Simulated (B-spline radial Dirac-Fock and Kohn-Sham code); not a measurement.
Level of theory: Dirac-Fock (average of configuration) total-energy differences with a finite nucleus, the Breit interaction including its frequency dependence, and self-energy and vacuum-polarisation corrections; an atomic code on a B-spline grid. Free neutral atoms.

Question: Order these X-ray lines by photon energy, lowest first.
A. Pa Lβ3
B. Es Lγ6
C. Pu Lβ2
D. No Lβ1
E. Rn Lα1
F. Am Lγ4

Answer: E (11724.6 eV), A (16933.5 eV), C (17250.9 eV), D (23225.7 eV), F (23580.3 eV), B (25716.9 eV).

Values without a named source are computed, but for edge energies of neutral atoms, which are taken from tables.
